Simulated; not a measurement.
Nudged elastic band run: ClF3GeH2S

The input (input.yaml):

```yaml
crystal:
  periodic: [false, false, false]
  atoms:
    - { symbol: Ge, position_ang: [0.470076, 0.065073, 0.005639] }
    - { symbol: Cl, position_ang: [0.847765, 0.420939, 2.030742] }
    - { symbol: F, position_ang: [1.928483, -0.094535, -0.829297] }
    - { symbol: F, position_ang: [-0.362375, 1.320909, -0.745487] }
    - { symbol: F, position_ang: [-0.370344, -1.373731, -0.252401] }
    - { symbol: S, position_ang: [-3.099131, 0.180124, 1.324815] }
    - { symbol: H, position_ang: [-3.418457, -0.449091, 0.192245] }
    - { symbol: H, position_ang: [-3.046117, -0.942487, 2.046042] }
basis:
  gaussian: { orbitals: def2-SVP }
hamiltonian:
  xc: hf
neb:
  order_check: false
  images: 3
  f_tol: 0.05
  max_iterations: 60
  climbing: true
  final_atoms:
    - { symbol: Ge, position_ang: [-0.78161619, -0.15198635, -0.32639274] }
    - { symbol: Cl, position_ang: [-0.23170298, 0.71970582, 3.18975197] }
    - { symbol: F, position_ang: [0.34656831, -1.05989934, 0.56231677] }
    - { symbol: F, position_ang: [-0.05948584, 1.36541942, -0.51221478] }
    - { symbol: F, position_ang: [-0.81285007, -0.84283149, -1.87553457] }
    - { symbol: S, position_ang: [-2.78215202, -0.14793298, 0.51006845] }
    - { symbol: H, position_ang: [-3.33215732, -0.57059668, -0.63384907] }
    - { symbol: H, position_ang: [0.60329609, -0.1846774, 2.85815197] }
  initial_path:
    images:
      - { positions_ang: [[0.470076, 0.065073, 0.005639], [0.847765, 0.420939, 2.030742], [1.928483, -0.094535, -0.829297], [-0.362375, 1.320909, -0.745487], [-0.370344, -1.373731, -0.252401], [-3.099131, 0.180124, 1.324815], [-3.418457, -0.449091, 0.192245], [-3.046117, -0.942487, 2.046042]] }
      - { positions_ang: [[0.23638065, 0.01806031, 0.00242786], [0.42564464, 0.2037816, 2.29995569], [1.75724683, -0.08684871, -0.69485158], [-0.55515648, 1.34111412, -0.65693101], [-0.59965468, -1.37648185, -0.4020695], [-2.75751306, 0.11378155, 1.06423654], [-3.30783707, -0.62826191, 0.10466248], [-2.24921083, -0.45794411, 2.05486752]] }
      - { positions_ang: [[0.0026853, -0.02895238, -0.00078328], [0.00352428, -0.01337581, 2.56916937], [1.58601066, -0.07916241, -0.56040615], [-0.74793796, 1.36131925, -0.56837503], [-0.82896536, -1.3792327, -0.55173799], [-2.41589512, 0.0474391, 0.80365808], [-3.19721714, -0.80743281, 0.01707997], [-1.45230466, 0.02659877, 2.06369304]] }
      - { positions_ang: [[-0.38946544, -0.09046936, -0.16358801], [-0.11408935, 0.35316501, 2.87946067], [0.96628949, -0.56953088, 0.00095531], [-0.4037119, 1.36336933, -0.5402949], [-0.82090771, -1.1110321, -1.21363628], [-2.59902357, -0.05024694, 0.65686327], [-3.26468723, -0.68901475, -0.30838455], [-0.42450428, -0.07903931, 2.4609225]] }
      - { positions_ang: [[-0.78161619, -0.15198635, -0.32639274], [-0.23170298, 0.71970582, 3.18975197], [0.34656831, -1.05989934, 0.56231677], [-0.05948584, 1.36541942, -0.51221478], [-0.81285007, -0.84283149, -1.87553457], [-2.78215202, -0.14793298, 0.51006845], [-3.33215732, -0.57059668, -0.63384907], [0.60329609, -0.1846774, 2.85815197]] }
```

Launched with:

```bash
$ dft run input.yaml --threads 2 --pin off --max-ram 3072MiB --backend cpu --events-out ev --progress --plain --runs-dir out
```

Output, in part (warnings, iteration lines, the closing report on the highest movable image, with atoms numbered from 0):

```
NEB end point (image 0): max|allowed force component| = 1.683e-2 eV/Å (the criterion of neb.relax_end_points is 1.000e-2)
NEB end point (image 4): max|allowed force component| = 2.279e-2 eV/Å (the criterion of neb.relax_end_points is 1.000e-2)
NEB iter   1: max|band force component| = 9.595e1 eV/Å  barrier→ = 29.1585 eV  barrier← = 28.9452 eV  Δτ_max = 0.2000 Å  (175 SCF iters)
NEB iter   2: max|band force component| = 3.069e1 eV/Å  barrier→ = 8.2281 eV  barrier← = 8.0147 eV  Δτ_max = 0.2000 Å  (115 SCF iters)
NEB iter   3: max|band force component| = 1.864e1 eV/Å  barrier→ = 3.8764 eV  barrier← = 3.6631 eV  Δτ_max = 0.2000 Å  (108 SCF iters)
NEB iter   4: max|band force component| = 8.044e0 eV/Å  barrier→ = 2.5430 eV  barrier← = 2.3297 eV  Δτ_max = 0.1951 Å  (107 SCF iters)
NEB iter   5: max|band force component| = 4.159e0 eV/Å  barrier→ = 2.1575 eV  barrier← = 1.9442 eV  Δτ_max = 0.1174 Å  (106 SCF iters)
NEB iter   6: max|band force component| = 1.956e0 eV/Å  barrier→ = 1.8491 eV  barrier← = 1.6357 eV  Δτ_max = 0.1952 Å  (102 SCF iters)
NEB iter   7: max|band force component| = 1.435e0 eV/Å  barrier→ = 1.5786 eV  barrier← = 1.3652 eV  Δτ_max = 0.1997 Å  (102 SCF iters)
NEB iter   8: max|band force component| = 2.629e0 eV/Å  barrier→ = 1.2355 eV  barrier← = 1.0222 eV  Δτ_max = 0.1005 Å  (110 SCF iters)
NEB iter   9: max|band force component| = 8.704e-1 eV/Å  barrier→ = 1.1334 eV  barrier← = 0.9200 eV  Δτ_max = 0.2000 Å  (101 SCF iters)
NEB iter  10: max|band force component| = 1.139e0 eV/Å  barrier→ = 0.9695 eV  barrier← = 0.7562 eV  Δτ_max = 0.1000 Å  (102 SCF iters)
NEB iter  11: max|band force component| = 5.064e-1 eV/Å  barrier→ = 0.8721 eV  barrier← = 0.6588 eV  CI = image 2  Δτ_max = 0.1981 Å  (104 SCF iters)
NEB iter  12: max|band force component| = 8.882e-1 eV/Å  barrier→ = 1.0033 eV  barrier← = 0.7900 eV  CI = image 2  Δτ_max = 0.1014 Å  (101 SCF iters)
NEB iter  13: max|band force component| = 8.818e-1 eV/Å  barrier→ = 0.9804 eV  barrier← = 0.7670 eV  CI = image 2  Δτ_max = 0.0997 Å  (102 SCF iters)
NEB iter  14: max|band force component| = 8.640e-1 eV/Å  barrier→ = 0.9711 eV  barrier← = 0.7577 eV  CI = image 2  Δτ_max = 0.1012 Å  (104 SCF iters)
NEB iter  15: max|band force component| = 6.566e-1 eV/Å  barrier→ = 0.9956 eV  barrier← = 0.7822 eV  CI = image 2  Δτ_max = 0.2000 Å  (103 SCF iters)
NEB iter  16: max|band force component| = 1.637e0 eV/Å  barrier→ = 1.3977 eV  barrier← = 1.1844 eV  CI = image 2  Δτ_max = 0.0995 Å  (103 SCF iters)
NEB iter  17: max|band force component| = 1.904e0 eV/Å  barrier→ = 1.4382 eV  barrier← = 1.2249 eV  CI = image 2  Δτ_max = 0.1998 Å  (101 SCF iters)
NEB iter  18: max|band force component| = 1.782e0 eV/Å  barrier→ = 1.7839 eV  barrier← = 1.5705 eV  CI = image 2  Δτ_max = 0.2000 Å  (101 SCF iters)
NEB iter  19: max|band force component| = 1.302e0 eV/Å  barrier→ = 2.0842 eV  barrier← = 1.8709 eV  CI = image 2  Δτ_max = 0.2000 Å  (102 SCF iters)
NEB iter  20: max|band force component| = 1.006e0 eV/Å  barrier→ = 2.3053 eV  barrier← = 2.0920 eV  CI = image 2  Δτ_max = 0.2000 Å  (101 SCF iters)
NEB iter  21: max|band force component| = 6.350e0 eV/Å  barrier→ = 2.2748 eV  barrier← = 2.0615 eV  CI = image 2  Δτ_max = 0.1013 Å  (103 SCF iters)
NEB iter  22: max|band force component| = 5.968e-1 eV/Å  barrier→ = 2.2263 eV  barrier← = 2.0129 eV  CI = image 2  Δτ_max = 0.1496 Å  (104 SCF iters)
NEB iter  23: max|band force component| = 3.893e-1 eV/Å  barrier→ = 2.1937 eV  barrier← = 1.9804 eV  CI = image 2  Δτ_max = 0.1383 Å  (108 SCF iters)
NEB iter  24: max|band force component| = 2.350e-1 eV/Å  barrier→ = 2.1745 eV  barrier← = 1.9612 eV  CI = image 2  Δτ_max = 0.1269 Å  (105 SCF iters)
NEB iter  25: max|band force component| = 2.317e-1 eV/Å  barrier→ = 2.1585 eV  barrier← = 1.9452 eV  CI = image 2  Δτ_max = 0.0642 Å  (107 SCF iters)
NEB iter  26: max|band force component| = 2.600e-1 eV/Å  barrier→ = 2.1502 eV  barrier← = 1.9369 eV  CI = image 2  Δτ_max = 0.0325 Å  (107 SCF iters)
NEB iter  27: max|band force component| = 2.509e-1 eV/Å  barrier→ = 2.1432 eV  barrier← = 1.9299 eV  CI = image 2  Δτ_max = 0.0325 Å  (107 SCF iters)
NEB iter  28: max|band force component| = 2.271e-1 eV/Å  barrier→ = 2.1369 eV  barrier← = 1.9236 eV  CI = image 2  Δτ_max = 0.0325 Å  (107 SCF iters)
NEB iter  29: max|band force component| = 1.982e-1 eV/Å  barrier→ = 2.1315 eV  barrier← = 1.9182 eV  CI = image 2  Δτ_max = 0.0325 Å  (106 SCF iters)
NEB iter  30: max|band force component| = 1.508e-1 eV/Å  barrier→ = 2.1269 eV  barrier← = 1.9136 eV  CI = image 2  Δτ_max = 0.0325 Å  (105 SCF iters)
NEB iter  31: max|band force component| = 1.009e-1 eV/Å  barrier→ = 2.1233 eV  barrier← = 1.9100 eV  CI = image 2  Δτ_max = 0.0325 Å  (106 SCF iters)
NEB iter  32: max|band force component| = 1.134e-1 eV/Å  barrier→ = 2.1211 eV  barrier← = 1.9077 eV  CI = image 2  Δτ_max = 0.0324 Å  (109 SCF iters)
NEB iter  33: max|band force component| = 1.277e-1 eV/Å  barrier→ = 2.1201 eV  barrier← = 1.9067 eV  CI = image 2  Δτ_max = 0.0324 Å  (109 SCF iters)
NEB iter  34: max|band force component| = 1.102e-1 eV/Å  barrier→ = 2.1213 eV  barrier← = 1.9079 eV  CI = image 2  Δτ_max = 0.0324 Å  (108 SCF iters)
NEB iter  35: max|band force component| = 9.765e-2 eV/Å  barrier→ = 2.1197 eV  barrier← = 1.9063 eV  CI = image 2  Δτ_max = 0.0324 Å  (108 SCF iters)
NEB iter  36: max|band force component| = 6.516e-2 eV/Å  barrier→ = 2.1197 eV  barrier← = 1.9064 eV  CI = image 2  Δτ_max = 0.0326 Å  (110 SCF iters)
NEB iter  37: max|band force component| = 5.877e-2 eV/Å  barrier→ = 2.1196 eV  barrier← = 1.9063 eV  CI = image 2  Δτ_max = 0.0325 Å  (110 SCF iters)
NEB iter  38: max|band force component| = 6.497e-2 eV/Å  barrier→ = 2.1196 eV  barrier← = 1.9063 eV  CI = image 2  Δτ_max = 0.0326 Å  (110 SCF iters)
NEB iter  39: max|band force component| = 6.505e-2 eV/Å  barrier→ = 2.1196 eV  barrier← = 1.9062 eV  CI = image 2  Δτ_max = 0.0325 Å  (110 SCF iters)
NEB iter  40: max|band force component| = 6.628e-2 eV/Å  barrier→ = 2.1195 eV  barrier← = 1.9062 eV  CI = image 2  Δτ_max = 0.0325 Å  (111 SCF iters)
NEB iter  41: max|band force component| = 6.534e-2 eV/Å  barrier→ = 2.1195 eV  barrier← = 1.9062 eV  CI = image 2  Δτ_max = 0.0325 Å  (110 SCF iters)
NEB iter  42: max|band force component| = 6.487e-2 eV/Å  barrier→ = 2.1195 eV  barrier← = 1.9062 eV  CI = image 2  Δτ_max = 0.0651 Å  (110 SCF iters)
NEB iter  43: max|band force component| = 6.518e-2 eV/Å  barrier→ = 2.1195 eV  barrier← = 1.9062 eV  CI = image 2  Δτ_max = 0.1292 Å  (96 SCF iters)
NEB iter  44: max|band force component| = 6.390e-2 eV/Å  barrier→ = 2.1195 eV  barrier← = 1.9062 eV  CI = image 2  Δτ_max = 0.1300 Å  (96 SCF iters)
NEB iter  45: max|band force component| = 5.542e-2 eV/Å  barrier→ = 2.1195 eV  barrier← = 1.9062 eV  CI = image 2  Δτ_max = 0.0654 Å  (95 SCF iters)
NEB iter  46: max|band force component| = 5.048e-2 eV/Å  barrier→ = 2.1195 eV  barrier← = 1.9062 eV  CI = image 2  Δτ_max = 0.0326 Å  (97 SCF iters)
NEB iter  47: max|band force component| = 4.204e-2 eV/Å  barrier→ = 2.1195 eV  barrier← = 1.9062 eV  CI = image 2  Δτ_max = 0.0000 Å  (204 SCF iters)
Total energy: -87924.80901007 eV, -3231.1771335438 hartree
Atom 0 at    -0.314959    -0.000948    -0.082133 Å, force     0.002176    -0.001073     0.000588 eV/Å
Atom 1 at    -0.026074    -1.024295     2.231560 Å, force     0.000479    -0.000338    -0.000539 eV/Å
Atom 2 at     1.113537     0.849017     0.212240 Å, force    -0.000991     0.001330     0.000326 eV/Å
Atom 3 at    -0.773840     0.766553    -1.543444 Å, force     0.000211    -0.000709     0.000085 eV/Å
Atom 4 at    -0.285225    -1.588877    -0.664108 Å, force    -0.001577     0.000296    -0.000637 eV/Å
Atom 5 at    -2.236088     0.644648     1.063072 Å, force     0.001037    -0.000420     0.000624 eV/Å
Atom 6 at    -3.032344    -0.261067     0.479643 Å, force     0.000133    -0.000267     0.000083 eV/Å
Atom 7 at    -1.495107    -0.257829     2.075468 Å, force    -0.001468     0.001181    -0.000529 eV/Å
Dipole moment:    -0.955271     0.133479     0.321441 e Å
```

It converged. A structure lower than the last end lies on the path between it and the top, so the climb from that side starts below the end, which may itself be a saddle point or a shallow side well. Neighbouring images differ by up to 1.9 eV, so the band resolves the path poorly. Another band between the same ends (5 images) ends at a top of the same energy, where a vibrational analysis finds 1 clearly imaginary mode. So few images can step over the top or miss a turn of the path. The orbitals stay closed-shell, which can raise the energy where a bond breaks towards radicals; this wasn't checked here.

Final band (atoms are numbered from 1 in the order of the input):

```
image  path coordinate (Å)  energy (kcal/mol)  Ge1–Cl2 (Å)  S6–H8 (Å)  Ge1–S6 (Å)
    0                 0.00                0.0         2.09       1.34        3.81
    1                 2.26                4.9         2.10       1.33        4.04
    2                 4.51               48.9         2.55       1.55        2.33
    3                 7.87                4.1         4.35       4.11        2.17
    4                11.23                4.9         3.66       4.12        2.17
```

The run took 5.4 min on 2 threads of Arm Neoverse V1 (shared host), peak memory 0.34 GiB.
